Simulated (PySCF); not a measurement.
PySCF job for OV, SMILES [O]=[V] (connectivity only; charge and spin as stated), neutral, multiplicity 4, CAM-B3LYP/def2-TZVPD. Coordinates come from a B3LYP-D3(BJ)/def2-TZVPD optimisation. The spin state was assumed, not searched.

```python
import numpy as np
from pyscf import gto, scf, dft, lo
from pyscf.data import radii
from pyscf.prop.polarizability import uks as pol

mol = gto.M(
    atom='''
    V     0.00000000    0.00000000   -0.40776535
    O     0.00000000    0.00000000    1.17232538
    ''',
    basis='def2-TZVPD',
    charge=0,
    spin=3,
    max_memory=1600,
    verbose=4,
)
mf = dft.UKS(mol, xc='cam-b3lyp').density_fit(auxbasis='def2-universal-jkfit')
mf.grids.level = 3
mf.conv_tol = 1e-10
mf.max_cycle = 100
mf.kernel()
fine, coarse = mf.grids, dft.Grids(mol).set(level=1).build(with_non0tab=True)
for _ in range(3):  # follow internal instabilities
    mf.grids = coarse
    mo, _, stable, _ = mf.stability(return_status=True, nroots=4)
    mf.grids = fine
    if stable:
        break
    mf.kernel(mf.make_rdm1(mo, mf.mo_occ))
mf.analyze()

dm = mf.make_rdm1()
dma, dmb = (dm[0], dm[1]) if dm.ndim == 3 else (dm / 2, dm / 2)
S, Zs, sl = mol.intor('int1e_ovlp'), mol.atom_charges(), mol.aoslice_by_atom()[:, 2:]
def atom_sum(d, blocks=sl):
    return np.array([d[p0:p1].sum() for p0, p1 in blocks])
pop = {'Mulliken': (atom_sum(np.diag(dma @ S)), atom_sum(np.diag(dmb @ S)))}
for name, c in (('lowdin', lo.orth_ao(mol, 'lowdin', pre_orth_ao=None)), ('meta_lowdin', lo.orth_ao(mol, 'meta_lowdin'))):
    c = S @ c
    pop[name] = (atom_sum(np.diag(c.T @ dma @ c)), atom_sum(np.diag(c.T @ dmb @ c)))

for name, (a, b) in pop.items():
    print(name, 'charges', (Zs - a - b).round(4), 'spin', (a - b).round(4))
PS, RS = (dma + dmb) @ S, (dma - dmb) @ S
mayer = np.array([[(PS[a:b, c:d] * PS[c:d, a:b].T + RS[a:b, c:d] * RS[c:d, a:b].T).sum() for c, d in sl] for a, b in sl])
c = S @ lo.orth_ao(mol, 'lowdin', pre_orth_ao=None)
wa, wb = c.T @ dma @ c, c.T @ dmb @ c
wiberg = np.array([[2 * (wa[a:b, e:f]**2 + wb[a:b, e:f]**2).sum() for e, f in sl] for a, b in sl])
for i in range(mol.natm):
    for j in range(i):
        if max(mayer[i, j], wiberg[i, j]) > 0.1:
            print(f'bond order {mol.atom_symbol(j)}{j + 1}-{mol.atom_symbol(i)}{i + 1}: Mayer {mayer[i, j]:.3f}, Wiberg (Lowdin) {wiberg[i, j]:.3f}')
# multipoles about the centre of nuclear charge
Zn = np.array([gto.charge(mol.atom_pure_symbol(i)) for i in range(mol.natm)])
O = Zn @ mol.atom_coords() / Zn.sum()
R = mol.atom_coords() - O
with mol.with_common_orig(O):
    r, rr = mol.intor('int1e_r'), mol.intor('int1e_rr').reshape(3, 3, mol.nao, mol.nao)
dip = (Zs @ R - np.einsum('xij,ij->x', r, dma + dmb)) * 2.541746473
q2 = np.einsum('a,ax,ay->xy', Zs, R, R) - np.einsum('xyij,ij->xy', rr, dma + dmb)
quad = (1.5 * q2 - 0.5 * np.trace(q2) * np.eye(3)) * 1.3450342
print('dipole / D', dip.round(4), 'traceless quadrupole (Buckingham) / D A', quad.round(4))
# charges fitted to the electrostatic potential on shells of 1.4 to 2.0 van der Waals radii
rv = radii.VDW[Zn]
leb = dft.LebedevGrid.MakeAngularGrid(50)[:, :3]
pts = np.vstack([p for s in (1.4, 1.6, 1.8, 2.0) for i in range(mol.natm) for p in [mol.atom_coord(i) + s * rv[i] * leb]
                 for p in [p[(np.linalg.norm(p[:, None] - mol.atom_coords(), axis=2) >= s * rv - 1e-6).all(1)]]])
A = 1 / np.linalg.norm(pts[:, None] - mol.atom_coords(), axis=2)
V = A @ Zs - np.hstack([np.einsum('gij,ij->g', mol.intor('int1e_grids', grids=p), dma + dmb) for p in np.array_split(pts, 40)])
n = mol.natm
esp = np.linalg.solve(np.block([[A.T @ A, np.ones((n, 1))], [np.ones((1, n)), np.zeros((1, 1))]]), np.r_[A.T @ V, mol.charge])[:n]
print('ESP charges', esp.round(4))
p = pol.Polarizability(mf)
p.max_cycle_cphf = 60
try:
    alpha = p.polarizability()
except RuntimeError as err:
    print('polarisability failed:', err)
```

Log of the run:

```
[...]
MO #28  energy= 0.153906718831448  | 0.161355609239157  occ= 0 | 0
MO #29  energy= 0.153906718831498  | 0.161355609239161  occ= 0 | 0
MO #30  energy= 0.154860694590881  | 0.173571732584408  occ= 0 | 0
MO #31  energy= 0.154860712187815  | 0.173572252537741  occ= 0 | 0
MO #32  energy= 0.196533789312694  | 0.204797864263945  occ= 0 | 0
MO #33  energy= 0.243806985938271  | 0.243208086669818  occ= 0 | 0
MO #34  energy= 0.244297829938394  | 0.256212492909002  occ= 0 | 0
MO #35  energy= 0.244297829938455  | 0.256212492909013  occ= 0 | 0
MO #36  energy= 0.409228615127901  | 0.420734690151129  occ= 0 | 0
MO #37  energy= 0.466128641192239  | 0.466237629722099  occ= 0 | 0
MO #38  energy= 0.466128653243735  | 0.466238285207102  occ= 0 | 0
MO #39  energy= 0.581176727176066  | 0.57865205152444   occ= 0 | 0
MO #40  energy= 0.581176727176071  | 0.5786520515245    occ= 0 | 0
MO #41  energy= 0.592052285644889  | 0.599938309827911  occ= 0 | 0
MO #42  energy= 0.664267574342454  | 0.714725456984258  occ= 0 | 0
MO #43  energy= 0.664267757671669  | 0.714728600522661  occ= 0 | 0
MO #44  energy= 0.711133936543806  | 0.722572269141542  occ= 0 | 0
MO #45  energy= 0.71113393654385   | 0.722572269141545  occ= 0 | 0
MO #46  energy= 0.76554639053623   | 0.782105854126722  occ= 0 | 0
MO #47  energy= 0.808962229563949  | 0.81269678025171   occ= 0 | 0
MO #48  energy= 0.808962229564016  | 0.81269678025173   occ= 0 | 0
MO #49  energy= 0.867712424281621  | 0.86363762702819   occ= 0 | 0
MO #50  energy= 0.955960233392986  | 0.959633760260644  occ= 0 | 0
MO #51  energy= 1.32859408055586   | 1.37633950307776   occ= 0 | 0
MO #52  energy= 1.32859408055588   | 1.37633950307778   occ= 0 | 0
MO #53  energy= 1.53712166054321   | 1.56988203207315   occ= 0 | 0
MO #54  energy= 1.73686278863113   | 1.75515585488262   occ= 0 | 0
MO #55  energy= 1.73686278863115   | 1.75515585488265   occ= 0 | 0
MO #56  energy= 1.77859548772614   | 1.77220997021762   occ= 0 | 0
MO #57  energy= 1.77859589986792   | 1.77221036634019   occ= 0 | 0
MO #58  energy= 1.8340413094222    | 1.8451453211262    occ= 0 | 0
MO #59  energy= 2.20587406935568   | 2.31141209022589   occ= 0 | 0
MO #60  energy= 2.20587406935568   | 2.31141209022591   occ= 0 | 0
MO #61  energy= 2.27156399959479   | 2.32498178895597   occ= 0 | 0
MO #62  energy= 2.27156509673765   | 2.32498269745958   occ= 0 | 0
MO #63  energy= 2.45070774786563   | 2.53053329308293   occ= 0 | 0
MO #64  energy= 2.45070830954021   | 2.53053329308296   occ= 0 | 0
MO #65  energy= 2.49338616973206   | 2.53139908406108   occ= 0 | 0
MO #66  energy= 2.49338616973207   | 2.5314002766098    occ= 0 | 0
MO #67  energy= 2.4995134819778    | 2.54220066481517   occ= 0 | 0
MO #68  energy= 2.53306181373994   | 2.57052732906439   occ= 0 | 0
MO #69  energy= 2.56130930682184   | 2.57052732906445   occ= 0 | 0
MO #70  energy= 2.56130930682186   | 2.5889550594216    occ= 0 | 0
MO #71  energy= 2.74590761782731   | 2.74702302871464   occ= 0 | 0
MO #72  energy= 3.00601104884127   | 3.01213584424918   occ= 0 | 0
MO #73  energy= 3.00601104884131   | 3.01213584424919   occ= 0 | 0
MO #74  energy= 3.1305308639744    | 3.12023163742988   occ= 0 | 0
MO #75  energy= 4.25163454152307   | 4.2539677824917    occ= 0 | 0
MO #76  energy= 5.2296647829172    | 5.21608819227803   occ= 0 | 0
MO #77  energy= 5.22966478291725   | 5.21608819227806   occ= 0 | 0
MO #78  energy= 5.24787217110819   | 5.23596501017358   occ= 0 | 0
MO #79  energy= 5.24787346194681   | 5.23596606761823   occ= 0 | 0
MO #80  energy= 5.54527069246917   | 5.53560573884993   occ= 0 | 0
MO #81  energy= 5.54527069246922   | 5.53560573884999   occ= 0 | 0
MO #82  energy= 6.0832039574628    | 6.07442292671615   occ= 0 | 0
MO #83  energy= 6.4739418699936    | 6.45342147772532   occ= 0 | 0
MO #84  energy= 6.47396594349677   | 6.45344519838991   occ= 0 | 0
MO #85  energy= 6.65096671595979   | 6.63311335489284   occ= 0 | 0
MO #86  energy= 6.6509667159598    | 6.63311335489287   occ= 0 | 0
MO #87  energy= 7.17196331269464   | 7.16033393399953   occ= 0 | 0
MO #88  energy= 43.624920743363    | 43.6169197515857   occ= 0 | 0

To work with the spin densities directly, `use mulliken_meta_spin()` only printing them here.

 ** Mulliken spin pop alpha/beta on meta-lowdin orthogonal AOs **
 ** Mulliken Spin Density (per AO)  **
spin_pop of  0 V 1s        0.00000
spin_pop of  0 V 2s       -0.00000
spin_pop of  0 V 3s        0.00013
spin_pop of  0 V 4s        0.75841
spin_pop of  0 V 5s        0.01261
spin_pop of  0 V 6s       -0.00001
spin_pop of  0 V 2px      -0.00001
spin_pop of  0 V 2py      -0.00001
spin_pop of  0 V 2pz      -0.00000
spin_pop of  0 V 3px       0.00004
spin_pop of  0 V 3py       0.00004
spin_pop of  0 V 3pz      -0.00008
spin_pop of  0 V 4px       0.00144
spin_pop of  0 V 4py       0.00144
spin_pop of  0 V 4pz       0.02850
spin_pop of  0 V 5px       0.00012
spin_pop of  0 V 5py       0.00012
spin_pop of  0 V 5pz       0.00020
spin_pop of  0 V 6px       0.00006
spin_pop of  0 V 6py       0.00006
spin_pop of  0 V 6pz      -0.00002
spin_pop of  0 V 3dxy      0.99958
spin_pop of  0 V 3dyz      0.09590
spin_pop of  0 V 3dz^2     0.25554
spin_pop of  0 V 3dxz      0.09590
spin_pop of  0 V 3dx2-y2    0.99958
spin_pop of  0 V 4dxy      0.00007
spin_pop of  0 V 4dyz      0.00001
spin_pop of  0 V 4dz^2     0.00206
spin_pop of  0 V 4dxz      0.00001
spin_pop of  0 V 4dx2-y2    0.00007
spin_pop of  0 V 5dxy      0.00004
spin_pop of  0 V 5dyz      0.00004
spin_pop of  0 V 5dz^2     0.00003
spin_pop of  0 V 5dxz      0.00004
spin_pop of  0 V 5dx2-y2    0.00004
spin_pop of  0 V 6dxy      0.00021
spin_pop of  0 V 6dyz      0.00001
spin_pop of  0 V 6dz^2     0.00005
spin_pop of  0 V 6dxz      0.00001
spin_pop of  0 V 6dx2-y2    0.00021
spin_pop of  0 V 4f-3      0.00000
spin_pop of  0 V 4f-2      0.00002
spin_pop of  0 V 4f-1     -0.00007
spin_pop of  0 V 4f+0      0.00005
spin_pop of  0 V 4f+1     -0.00007
spin_pop of  0 V 4f+2      0.00002
spin_pop of  0 V 4f+3      0.00000
spin_pop of  1 O 1s        0.00000
spin_pop of  1 O 2s        0.00800
spin_pop of  1 O 3s        0.01016
spin_pop of  1 O 4s        0.00239
spin_pop of  1 O 5s        0.00075
spin_pop of  1 O 6s        0.00015
spin_pop of  1 O 2px      -0.09817
spin_pop of  1 O 2py      -0.09817
spin_pop of  1 O 2pz      -0.08816
spin_pop of  1 O 3px       0.00028
spin_pop of  1 O 3py       0.00028
spin_pop of  1 O 3pz       0.00407
spin_pop of  1 O 4px       0.00002
spin_pop of  1 O 4py       0.00002
spin_pop of  1 O 4pz       0.00177
spin_pop of  1 O 5px      -0.00002
spin_pop of  1 O 5py      -0.00002
spin_pop of  1 O 5pz       0.00042
spin_pop of  1 O 3dxy      0.00001
spin_pop of  1 O 3dyz      0.00018
spin_pop of  1 O 3dz^2     0.00013
spin_pop of  1 O 3dxz      0.00018
spin_pop of  1 O 3dx2-y2    0.00001
spin_pop of  1 O 4dxy      0.00002
spin_pop of  1 O 4dyz      0.00011
spin_pop of  1 O 4dz^2     0.00099
spin_pop of  1 O 4dxz      0.00011
spin_pop of  1 O 4dx2-y2    0.00002
spin_pop of  1 O 5dxy      0.00004
spin_pop of  1 O 5dyz      0.00006
spin_pop of  1 O 5dz^2     0.00185
spin_pop of  1 O 5dxz      0.00006
spin_pop of  1 O 5dx2-y2    0.00004
spin_pop of  1 O 4f-3     -0.00000
spin_pop of  1 O 4f-2      0.00000
spin_pop of  1 O 4f-1      0.00000
spin_pop of  1 O 4f+0      0.00000
spin_pop of  1 O 4f+1      0.00000
spin_pop of  1 O 4f+2      0.00000
spin_pop of  1 O 4f+3     -0.00000
 ** Mulliken Spin Density (per atom)  **
spin density of  0 V =      3.25242
spin density of  1 O =     -0.25242
 ** Mulliken pop alpha/beta on meta-lowdin orthogonal AOs **
 ** Mulliken pop       alpha | beta **
pop of  0 V 1s        1.00000 | 1.00000
pop of  0 V 2s        0.99992 | 0.99992
pop of  0 V 3s        0.99991 | 0.99978
pop of  0 V 4s        0.79407 | 0.03566
pop of  0 V 5s        0.01312 | 0.00051
pop of  0 V 6s        0.00016 | 0.00017
pop of  0 V 2px       0.99998 | 0.99999
pop of  0 V 2py       0.99998 | 0.99999
pop of  0 V 2pz       0.99998 | 0.99998
pop of  0 V 3px       0.99990 | 0.99986
pop of  0 V 3py       0.99990 | 0.99986
pop of  0 V 3pz       0.99892 | 0.99900
pop of  0 V 4px       0.00296 | 0.00152
pop of  0 V 4py       0.00296 | 0.00152
pop of  0 V 4pz       0.02974 | 0.00125
pop of  0 V 5px       0.00030 | 0.00018
pop of  0 V 5py       0.00030 | 0.00018
pop of  0 V 5pz       0.00035 | 0.00015
pop of  0 V 6px       0.00014 | 0.00008
pop of  0 V 6py       0.00014 | 0.00008
pop of  0 V 6pz       0.00004 | 0.00006
pop of  0 V 3dxy      0.99958 | 0.00000
pop of  0 V 3dyz      0.25607 | 0.16017
pop of  0 V 3dz^2     0.48744 | 0.23190
pop of  0 V 3dxz      0.25607 | 0.16017
pop of  0 V 3dx2-y2    0.99958 | 0.00000
pop of  0 V 4dxy      0.00007 | 0.00000
pop of  0 V 4dyz      0.00003 | 0.00002
pop of  0 V 4dz^2     0.00312 | 0.00106
pop of  0 V 4dxz      0.00003 | 0.00002
pop of  0 V 4dx2-y2    0.00007 | 0.00000
pop of  0 V 5dxy      0.00004 | 0.00000
pop of  0 V 5dyz      0.00017 | 0.00013
pop of  0 V 5dz^2     0.00025 | 0.00022
pop of  0 V 5dxz      0.00017 | 0.00013
pop of  0 V 5dx2-y2    0.00004 | 0.00000
pop of  0 V 6dxy      0.00021 | 0.00000
pop of  0 V 6dyz      0.00003 | 0.00002
pop of  0 V 6dz^2     0.00011 | 0.00006
pop of  0 V 6dxz      0.00003 | 0.00002
pop of  0 V 6dx2-y2    0.00021 | 0.00000
pop of  0 V 4f-3      0.00000 | 0.00000
pop of  0 V 4f-2      0.00002 | 0.00000
pop of  0 V 4f-1      0.00035 | 0.00041
pop of  0 V 4f+0      0.00048 | 0.00043
pop of  0 V 4f+1      0.00035 | 0.00041
pop of  0 V 4f+2      0.00002 | 0.00000
pop of  0 V 4f+3      0.00000 | 0.00000
pop of  1 O 1s        0.99998 | 0.99997
pop of  1 O 2s        0.93805 | 0.93004
pop of  1 O 3s        0.01235 | 0.00218
pop of  1 O 4s        0.00250 | 0.00011
pop of  1 O 5s        0.00084 | 0.00009
pop of  1 O 6s        0.00022 | 0.00007
pop of  1 O 2px       0.73650 | 0.83467
pop of  1 O 2py       0.73650 | 0.83467
pop of  1 O 2pz       0.70688 | 0.79504
pop of  1 O 3px       0.00138 | 0.00110
pop of  1 O 3py       0.00138 | 0.00110
pop of  1 O 3pz       0.00451 | 0.00044
pop of  1 O 4px       0.00003 | 0.00001
pop of  1 O 4py       0.00003 | 0.00001
pop of  1 O 4pz       0.00208 | 0.00030
pop of  1 O 5px       0.00003 | 0.00005
pop of  1 O 5py       0.00003 | 0.00005
pop of  1 O 5pz       0.00043 | 0.00001
pop of  1 O 3dxy      0.00001 | 0.00000
pop of  1 O 3dyz      0.00168 | 0.00150
pop of  1 O 3dz^2     0.00145 | 0.00133
pop of  1 O 3dxz      0.00168 | 0.00150
pop of  1 O 3dx2-y2    0.00001 | 0.00000
pop of  1 O 4dxy      0.00002 | 0.00000
pop of  1 O 4dyz      0.00034 | 0.00024
pop of  1 O 4dz^2     0.00116 | 0.00017
pop of  1 O 4dxz      0.00034 | 0.00024
pop of  1 O 4dx2-y2    0.00002 | 0.00000
pop of  1 O 5dxy      0.00004 | 0.00000
pop of  1 O 5dyz      0.00008 | 0.00002
pop of  1 O 5dz^2     0.00190 | 0.00004
pop of  1 O 5dxz      0.00008 | 0.00002
pop of  1 O 5dx2-y2    0.00004 | 0.00000
pop of  1 O 4f-3      0.00000 | 0.00000
pop of  1 O 4f-2      0.00000 | 0.00000
pop of  1 O 4f-1      0.00004 | 0.00004
pop of  1 O 4f+0      0.00005 | 0.00005
pop of  1 O 4f+1      0.00004 | 0.00004
pop of  1 O 4f+2      0.00000 | 0.00000
pop of  1 O 4f+3      0.00000 | 0.00000
In total            17.00000 | 14.00000
 [note: PySCF takes these on meta-Lowdin orbitals]
 ** Mulliken atomic charges   ( Nelec_alpha | Nelec_beta ) **
charge of  0V =      0.55782  (    12.84730      9.59488 )
charge of  1O =     -0.55782  (     4.15270      4.40512 )
Dipole moment(X, Y, Z, Debye):  0.00000,  0.00000, -3.86197
Mulliken charges [ 0.6803 -0.6803] spin [ 3.3073 -0.3073]
lowdin charges [ 0.6194 -0.6194] spin [ 3.0643 -0.0643]
meta_lowdin charges [ 0.5578 -0.5578] spin [ 3.2524 -0.2524]
bond order V1-O2: Mayer 2.043, Wiberg (Lowdin) 3.440
dipole / D [ 0.     0.    -3.862] traceless quadrupole (Buckingham) / D A [[ 0.8972  0.      0.    ]
 [ 0.      0.8972 -0.    ]
 [ 0.     -0.     -1.7944]]
ESP charges [ 0.504 -0.504]
Isotropic polarizability 75.3779737896
Polarizability anisotropy 0.940977831337
```

Self-consistency was reached.

Cost: very roughly 28 core-seconds.
